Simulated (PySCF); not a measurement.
Computed with PBE-D3(BJ)/def2-TZVP // PBE0-D4/def2-SVP (PySCF 2.14.0). Isolated molecules, 0 K electronic values unless said otherwise. One relaxed conformer stands for a flexible species; it need not be the lowest. 

Reference species: [In(H)3(NH3)] (neutral, multiplicity 1).

| Property | Result |
|---|---|
| LUMO | -1.30 eV |
| HOMO | -6.11 eV |
| S1 oscillator strength | 0.002 |

After one change: the LUMO rises by 0.14 eV; the HOMO falls by 0.11 eV; the S1 oscillator strength is nearly the same.

Problem. Name the change that produced these shifts. The new species is one of these.
A. [In(H)3(O(CH3)2)]
B. [In(H)3(N(CH3)3)]
C. [In(H)3(CH3OH)]
D. [In(H)3(pyridine)]

Solution. A, [In(H)3(O(CH3)2)]
